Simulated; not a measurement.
Values are calculated unless marked as measured or tabulated.
All-electron atom: the bohrium ion Bh9+ in [Hg] 5f13 6p5 (not the ground configuration). Level of theory: scalar-relativistic Kohn-Sham, r2SCAN, spin-polarised, spherical densities, finite nucleus; open shells are filled with parallel spins first (spin-orbit coupling, left out, can overturn this in heavy ions); meta-GGA in the generalised Kohn-Sham scheme; Fermi nuclear charge, rms radius 5.97 fm (estimated from 0.836 A^(1/3) + 0.57 fm) (a radial shooting solver on a logarithmic mesh with Libxc functionals).

X-ray form factor f0, the Fourier transform of the density (f0(0) = 98):

| sin(theta)/lambda (1/angstrom) | f0 (electrons) |
|---|---|
| 0.05 | 97.439 |
| 0.1 | 95.802 |
| 0.15 | 93.221 |
| 0.2 | 89.890 |
| 0.25 | 86.036 |
| 0.3 | 81.888 |
| 0.4 | 73.482 |
| 0.5 | 65.783 |
| 0.6 | 59.218 |
| 0.8 | 49.247 |
| 1 | 42.201 |
| 1.25 | 35.769 |
| 1.5 | 30.780 |
| 2 | 22.922 |

Time and hardware: the run behind this needed 0.24 s of wall time on one thread (processor not recorded).
